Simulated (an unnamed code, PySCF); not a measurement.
Al2(mu-H)2(Cl)4 (Al₂Cl₄H₂), SMILES [AlH]([Cl])[Cl].[Cl][AlH][Cl] (of the two monomers; the molecule is their bridged dimer), neutral, multiplicity 1. Atoms are numbered in the order given.

```xyz
8

Al     0.0000     0.0000     1.2779
Al     0.0000     0.0000    -1.2779
H     -1.1682     0.0000     0.0000
Cl     0.0000     1.8456     2.2457
Cl     0.0000    -1.8456     2.2457
H      1.1682     0.0000     0.0000
Cl     0.0000     1.8456    -2.2457
Cl     0.0000    -1.8456    -2.2457
```

Geometry optimised at PBE0-D3(BJ)/def2-SVP. The isomer is the one that the SMILES or the coordinates give; other isomers of the formula were not compared.

Vertical ionisation energy (IE) and electron affinity (EA) in eV. Rows of orbital energies are one-electron estimates. Where ΔSCF, EOM or ADC give a negative EA the extra electron is unbound and the value depends on the basis.

| level | IE | EA |
|---|---|---|
| −ε(HOMO), −ε(LUMO), ωB97X/def2-TZVP (PySCF) | 11.90 | -0.40 |
| ΔSCF, ωB97X-V/def2-SVPD (unnamed code), final states of multiplicity 2 and 2 | 11.99 | 0.00 |

Problem. What vertical singlet–triplet gap does ΔSCF give with ωB97X-V/def2-SVPD (unnamed code)? (An estimate is asked for; the answer gives what the named calculation found.)

Solution. 7.16 eV (triplet above singlet where positive).
